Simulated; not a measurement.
C2H2F4O, SMILES `FCOC(F)(F)F`, relaxed with RKS PBE0-D4/def2-TZVP from a PBE-D4/def2-SVP geometry. The force threshold is 0.005 eV/Å; the program also tests the step.

Charge 0, multiplicity 1.

Start:

```xyz
9

F     1.330    0.239   -1.509
C     0.486   -0.645   -0.901
O    -0.671    0.005   -0.420
C    -0.586    0.585    0.814
F    -0.304   -0.328    1.776
F     0.370    1.532    0.875
F    -1.769    1.138    1.082
H     0.120   -1.378   -1.648
H     1.024   -1.149   -0.068
```

Question: How much energy does the relaxation release, and in how many steps? (Estimate.)

Answer: The calculation gave: 0.05 eV, in 7 steps.

Question: Which bonds change most? (Estimate.)

Answer: the program gave: C2–H9 from 1.112 to 1.093 Å; C2–H8 from 1.109 to 1.089 Å; C4–F5 from 1.356 to 1.339 Å; C4–F6 from 1.348 to 1.331 Å.

Question: Give the relaxed structure. (An estimate is asked.)

Answer: The calculation gave: 
```xyz
9

F     1.281    0.245   -1.542
C     0.482   -0.640   -0.890
O    -0.664    0.004   -0.414
C    -0.583    0.571    0.809
F    -0.355   -0.340    1.763
F     0.391    1.475    0.894
F    -1.737    1.159    1.058
H     0.132   -1.385   -1.604
H     1.053   -1.088   -0.074
```

Wall-clock time of a run on this molecule (9 atoms): PBE0-D4/def2-TZVP relaxation, 16 s. It ran on 4 threads of AMD EPYC 9R45. The host was shared with other jobs. The program was a development build.
